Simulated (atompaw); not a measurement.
## Plane-wave convergence, PAW (atompaw) potential for einsteinium (Es)

```
Element                 : einsteinium (Es)
Generator               : atompaw 4.2.0.5
Type                    : PAW
Functional              : PBE
Relativity              : scalar-relativistic
Frozen core             : [Xe] 4f14 5d10
Valence charge          : 21
Reference configuration : 5f11 6s2 6p6 6d0 7s1.5 7p0 (charge +0.5)
Partial waves           : 6s (bound); 7s (bound); 6p (bound); 7p (bound, empty); 6d (bound, empty); 6d channel at 2 Ry; 5f (bound); 5f channel at 0.55 Ry
Local potential         : vpsmatchnc scheme with l = 4 at 0 Ry, radius 2.40 bohr
Core correction         : smooth core density matched at 3.00 bohr
Augmentation charge     : besselshape compensation charge, radius 2.65 bohr; PAW radius 3.00 bohr; waves and projectors: bloechl
```

The pseudo-atom Hamiltonian at the reference potential is diagonalised in spherical Bessel functions j_l(qr) that vanish at 20 bohr, with q² up to the cutoff. All-electron valence levels (Ry): 6s -4.5127, 7s -0.4878, 6p -2.0402, 7p -0.2113, 6d -0.2438, 5f -0.5691.

**Question.** How do the lowest levels (Ry) of each channel move with the cutoff, and are there ghosts?

**Answer.**

```
cutoff (Ry)     s #1     s #2     s #3     p #1     p #2     d #1     f #1    f #2  Σ f·Δε (mRy)
          8  -0.5848  -0.4588  -0.0950  -0.2776  -0.0493  -0.1123   0.0119  0.0603       24866.9
         18  -2.8270  -0.4869  -0.0969  -1.2243  -0.1951  -0.1753  -0.3723  0.0207       10434.2
         30  -4.0237  -0.4875  -0.0981  -1.8456  -0.2085  -0.2238  -0.5179  0.0203        2710.3
         50  -4.4925  -0.4877  -0.3211  -2.0280  -0.2111  -0.2428  -0.5655  0.0201         153.7
         70  -4.5116  -0.4878  -0.3609  -2.0395  -0.2113  -0.2437  -0.5688  0.0201           9.8
        110  -4.5127  -0.4878  -0.3643  -2.0402  -0.2113  -0.2438  -0.5691  0.0201           0.2
        400  -4.5127  -0.4878  -0.3643  -2.0402  -0.2113  -0.2438  -0.5691  0.0201           0.0
```

Result: ghost state, extra bound levels that the all-electron valence spectrum of the same l lacks: s at -5.0 eV (a true bound ghost makes a file unfit for plane-wave use); 10 mRy is reached at 70 Ry and 1 mRy at 90 Ry.

Time and hardware: the atompaw run behind this took 15 s of wall time on one thread (processor not recorded). The command was `atompaw < Es.input > Es.log`.
